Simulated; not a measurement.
Two members of one family (Oligo(furan), dithiol), computed with an electronic-structure code in the gas phase. Binding counts from free atoms in the multiplicity of their measured ground term, without zero-point energy. Sets without diffuse functions give affinities that are too small. A dash marks a value that wasn't run or was left out as unsound. The structures are stationary points that may keep the symmetry of their start. Remarks come from the PBE and PBE0 runs and from stability tests at other levels; not every state was tested. A HOMO above zero means that the electron is unbound at that level and held by the basis, or that self-interaction error raises the level; the energy of removing that electron tells which.

First: Sc1ccc(-c2ccc(-c3ccc(S)o3)o2)o1 (singlet, charge 0, PBE-D4/def2-SVP geometry).

```csv
atom,x (Å),y (Å),z (Å)
S1,6.042,-1.286,-0.641
C2,4.446,-0.652,-0.979
C3,4.014,0.261,-1.924
C4,2.640,0.524,-1.637
C5,2.319,-0.260,-0.538
C6,1.106,-0.468,0.200
C7,0.794,-1.277,1.284
C8,-0.577,-1.040,1.579
C9,-1.019,-0.100,0.658
C10,-2.287,0.539,0.454
C11,-2.746,1.468,-0.469
C12,-4.125,1.682,-0.164
C13,-4.417,0.883,0.926
S14,-5.860,0.765,1.910
O15,-3.294,0.193,1.316
O16,0.003,0.247,-0.186
O17,3.417,-0.963,-0.123
H18,5.715,-2.612,-0.721
H19,4.623,0.678,-2.732
H20,1.957,1.189,-2.173
H21,1.486,-1.953,1.795
H22,-1.184,-1.491,2.370
H23,-2.156,1.920,-1.272
H24,-4.833,2.334,-0.684
H25,-6.063,-0.580,1.752
```

```tsv
level	HOMO (eV)	LUMO (eV)	gap (eV)	vertical IE (eV)	vertical EA (eV)	vertical triplet (eV)	binding per atom (eV)
PBE-D4/def2-SVP	-4.57	-2.24	2.34	–	–	–	5.33
PBE-D4/def2-TZVP	-4.66	-2.39	2.27	6.56	0.59	2.05	5.25
r2SCAN-D4/def2-TZVP	-4.76	-2.34	2.42	–	–	–	5.04
PBE0-D4/def2-SVP	-5.43	-1.60	3.83	–	–	–	5.17
PBE0-D4/def2-TZVP	-5.44	-1.71	3.73	6.74	0.50	2.18	5.08
```

Remarks: HOMO above zero (-1 doublet).

Second: Sc1ccc(-c2ccc(-c3ccc(-c4ccc(S)o4)o3)o2)o1 (singlet, charge 0, PBE-D4/def2-SVP geometry).

```xyz
32

S    -0.3639   -4.1992    6.7202
C    -0.3172   -3.8958    4.9980
C    -0.5585   -4.7293    3.9204
C    -0.5227   -3.9112    2.7531
C    -0.2506   -2.6232    3.1954
C    -0.0635   -1.3769    2.5110
C     0.2174   -0.0900    2.9502
C     0.2832    0.7264    1.7867
C     0.0363   -0.1123    0.7058
C    -0.0358    0.1112   -0.7063
C    -0.2827   -0.7268   -1.7880
C    -0.2170    0.0890   -2.9507
C     0.0631    1.3763   -2.5112
C     0.2506    2.6233   -3.1952
C     0.5214    3.9110   -2.7531
C     0.5585    4.7295   -3.9201
C     0.3172    3.8959   -4.9978
S     0.3636    4.2005   -6.7192
O     0.1401    2.6051   -4.5582
O     0.1732    1.3922   -1.1461
O    -0.1736   -1.3927    1.1459
O    -0.1400   -2.6050    4.5584
H     0.9438   -3.8984    6.9885
H    -0.7302   -5.8085    3.9791
H    -0.6616   -4.2158    1.7117
H     0.3567    0.2123    3.9926
H     0.4847    1.8006    1.7284
H    -0.4842   -1.8010   -1.7298
H    -0.3557   -0.2121   -3.9935
H     0.6616    4.2154   -1.7106
H     0.7298    5.8093   -3.9773
H    -0.9441    3.9003   -6.9884
```

Estimate the same table for the second.


| level | HOMO (eV) | LUMO (eV) | gap (eV) | vertical IE (eV) | vertical EA (eV) | vertical triplet (eV) | binding per atom (eV) |
| --- | --- | --- | --- | --- | --- | --- | --- |
| PBE-D4/def2-SVP | -4.47 | -2.40 | 2.08 | – | – | – | 5.45 |
| PBE-D4/def2-TZVP | -4.54 | -2.53 | 2.01 | 6.25 | 0.91 | 1.84 | 5.36 |
| r2SCAN-D4/def2-TZVP | -4.63 | -2.49 | 2.14 | – | – | – | 5.15 |
| PBE0-D4/def2-SVP | -5.28 | -1.80 | 3.48 | – | – | – | 5.28 |
| PBE0-D4/def2-TZVP | -5.28 | -1.89 | 3.40 | 6.45 | 0.80 | 2.01 | 5.19 |

Remarks: HOMO above zero (-1 doublet).

Wall-clock times with 25 to 32 atoms in the input: PBE-D4/def2-SVP single point (2 runs), 2.5 to 9 s each; PBE0-D4/def2-SVP single point (2 runs), 2.8 to 10 s each; PBE-D4/def2-TZVP single point (8 runs), 3.8 to 18 s each; r2SCAN-D4/def2-TZVP single point (2 runs), 4.8 to 13 s each; PBE0-D4/def2-TZVP single point (8 runs), 2.7 to 17 s each; PBE-D4/def2-SVP relaxation (2 runs), 39 to 49 s each. They ran on one NVIDIA H100 GPU, with 2 threads of AMD EPYC 7R13. Launch command of the longest: `dft run in.yaml --threads 2 --pin off --events-out ev --progress --plain --max-ram 32768MiB --backend cuda --devices 0, --max-vram 18GiB`. Each time covers all that its run computed. The hosts and some GPUs were shared, so the times are rough. The program was a development build.
